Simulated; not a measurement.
A made-up structure of C2H2OSe, singlet:

```csv
atom,x (Å),y (Å),z (Å)
C1,-0.1996,0.2507,-0.5840
C2,0.0504,0.2867,0.7283
Se3,0.6353,-1.5148,0.6699
O4,0.1256,-0.9997,-1.0290
H5,-0.3413,-1.8062,-1.2980
H6,-0.0322,1.0121,1.5176
```

It is relaxed with PBE-D4/def2-SVP and then PBE0-D4/def2-TZVP. Atoms count as bonded within 1.22 times the sum of their covalent radii (H–H: 0.88 Å). The end point is not checked to be a true minimum.

Task: Does its bonding change? (Judge from chemistry; the calculation decides.)

Result: By the calculation: Yes. Formed: none; broken: Se3–O4.

Where it ends: The first stage lowers the energy by 4.16 eV in 28 steps. It ends as C₂H₂OSe ([OH][C]1[CH][Se]1):
```
6
angstrom
C -0.0053 -0.5015 -0.1921
C 0.1357 0.2924 0.7961
Se 0.5567 -1.6229 1.2912
O -0.3216 -0.6288 -1.4617
H -0.2494 -1.5543 -1.7181
H 0.1221 1.2439 1.2895
```

Labels in which every atom is bracketed show which atoms are joined, not bond orders.

For scale, one of the runs: PBE0-D4/def2-TZVP relaxation, 153 basis functions, launched by `dft run in.yaml --threads 2 --pin off --events-out ev --progress --plain --max-ram 4352MiB`. Hardware: 2 CPU threads of an Arm Neoverse V1, shared host. Wall time about 35 s.
